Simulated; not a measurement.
Species: ScF2 (charge 0, doublet). SMILES of the parent species: [F][Sc][F]
Geometry from a B3LYP-D3(BJ)/def2-TZVP optimisation:
```xyz
3

Sc     0.3640     0.1770     0.1193
F     -0.6480     0.9645    -1.1956
F     -0.2013    -1.3776     0.9174
```
Charge 0, spin multiplicity 2.

Unscaled harmonic wavenumbers (cm⁻¹) in rising order, each level at its own minimum reached from this structure; the order of modes can differ between levels, and a negative number is imaginary. B3LYP-D3(BJ)/def2-TZVP: 144, 654, 708.

HF/3-21G: 165, 807, 855. Zero-point energy 2.6 against 2.2 kcal/mol; where all levels lie over 400 cm⁻¹, the wavenumbers are on average 1.222 times those of B3LYP-D3(BJ)/def2-TZVP.

HF/6-31G* with LANL2DZ past Ar: 122, 624, 829. Zero-point energy 2.3 against 2.2 kcal/mol; where all levels lie over 400 cm⁻¹, the wavenumbers are on average 1.063 times those of B3LYP-D3(BJ)/def2-TZVP.

B3LYP/6-31G* with LANL2DZ past Ar: 145, 722, 800. Zero-point energy 2.4 against 2.2 kcal/mol; where all levels lie over 400 cm⁻¹, the wavenumbers are on average 1.118 times those of B3LYP-D3(BJ)/def2-TZVP.
